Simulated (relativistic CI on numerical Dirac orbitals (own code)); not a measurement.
Radial Dirac CI calculation of Rg50+.

Command:

```sh
python run_levels.py task.json out
```

Input:

```
atom Rg  Z=111  charge=50  electrons=61
nucleus A=282  rms_radius_fm=5.4470
hamiltonian dirac-coulomb  breit=on  qed=on  c_scale=1
orbitals kli  potential=per-configuration
slater_scale 0.5
correlation none
mixing on
grid step=0.0125 r_max=11.7
scf mixing=0.4 start=green max_iterations=150 tolerance=2e-08 node_fill=0.05
configurations
  [Kr] 4d10 4f14 5s
  [Kr] 4d10 4f14 5p
  [Kr] 4d10 4f14 5d
  [Kr] 4d10 4f13 5s2
  [Kr] 4d10 4f14 5f
end
```

Output:

```
SCF 1: [Kr] 4d10 4f14 5s
 iter      energy (Ha)   residual   last orbital (Ha)
    1    -43960.226359   1.07e+01   -145.52702
    2    -44503.427685   5.75e+00   -118.50357
    3    -44700.417959   5.49e-01    -92.38234
    4    -44703.396972   3.94e-01    -92.95907
    5    -44704.205757   2.41e-02    -91.29621
    6    -44704.204878   1.05e-03    -91.23937
    7    -44704.205001   5.63e-04    -91.23031
    8    -44704.205131   4.50e-06    -91.23180
    9    -44704.205133   7.03e-06    -91.23182
   10    -44704.205132   5.08e-09    -91.23180
SCF 2: [Kr] 4d10 4f14 5p
 iter      energy (Ha)   residual   last orbital (Ha)
    1    -43949.629619   1.07e+01   -124.52503
    2    -44492.767048   5.75e+00   -100.80659
    3    -44689.846977   5.45e-01    -78.41988
    4    -44692.745613   3.92e-01    -78.77849
    5    -44693.559643   2.27e-02    -77.37319
    6    -44693.559139   1.61e-03    -77.32791
    7    -44693.559611   5.49e-04    -77.32217
    8    -44693.559714   3.49e-06    -77.32327
    9    -44693.559716   6.12e-06    -77.32328
   10    -44693.559715   2.76e-08    -77.32327
   11    -44693.559715   8.18e-09    -77.32327
SCF 3: [Kr] 4d10 4f14 5d
 iter      energy (Ha)   residual   last orbital (Ha)
    1    -43938.144352   1.07e+01   -116.35105
    2    -44482.171696   5.75e+00    -92.38200
    3    -44679.405939   5.45e-01    -70.43902
    4    -44682.291707   3.90e-01    -70.84114
    5    -44683.096031   2.18e-02    -69.49114
    6    -44683.095689   1.46e-03    -69.44762
    7    -44683.096123   5.77e-04    -69.44156
      ... 13 steps not shown
SCF 5: [Kr] 4d10 4f14 5f
 iter      energy (Ha)   residual   last orbital (Ha)
    1    -43927.362058   1.07e+01   -108.89174
    2    -44473.343211   5.75e+00    -84.17473
    3    -44670.940809   5.47e-01    -62.38998
    4    -44673.867826   3.89e-01    -62.84498
    5    -44674.661683   2.14e-02    -61.53340
    6    -44674.660933   1.74e-03    -61.48658
    7    -44674.661463   6.00e-04    -61.48066
    8    -44674.661577   6.34e-06    -61.48195
    9    -44674.661580   7.00e-06    -61.48196
   10    -44674.661579   1.21e-08    -61.48194
orbital energies (Ha): 4s -176.2203  4p1/2 -167.6589  4p3/2 -140.7391  4d3/2 -127.5487  4d5/2 -123.0359  4f5/2 -105.9899  4f7/2 -104.6205  5s -91.2318
configuration averages (Ha): Dirac-Coulomb, Breit, QED
  4f14 5s                     -44704.205132   75.649719   55.139338
  4f14 5p                     -44693.559715   75.649334   55.071804
  4f14 5d                     -44683.096227   75.584047   55.052027
  4f13 5s2                    -44689.625509   75.716423   55.235985
  4f14 5f                     -44674.661579   75.548683   55.049905
levels: no., configuration, term, J, E (cm-1), weight
   1 4f14 5s                2S   1/2              0.0  1.00
   2 4f14 5p                2P*  1/2         906181.4  1.00
   3 4f14 5p                2P*  3/2        3029141.3  1.00
   4 4f13 5s2               2F*  7/2        3112414.3  1.00
   5 4f13 5s2               2F*  5/2        3400077.4  1.00
   6 4f14 5d                2D   3/2        4380606.4  1.00
   7 4f14 5d                2D   5/2        4745069.4  1.00
   8 4f14 5f                2F*  5/2        6383596.2  1.00
   9 4f14 5f                2F*  7/2        6486238.2  1.00
lowest total energy -44573.416075 Ha
end: converged
```

Against the reference input this run has: Slater scale 0.5, nuclear radius 5.447 fm, end of the grid at 11.7 bohr. The reference run ends at -44556.988447 Ha with Breit and QED terms. With a changed speed of light or nuclear radius the levels are not those of the real ion, and the QED model is not rescaled.

Run time about 0.28 s of CPU on one thread of Neoverse-V2 (shared host).
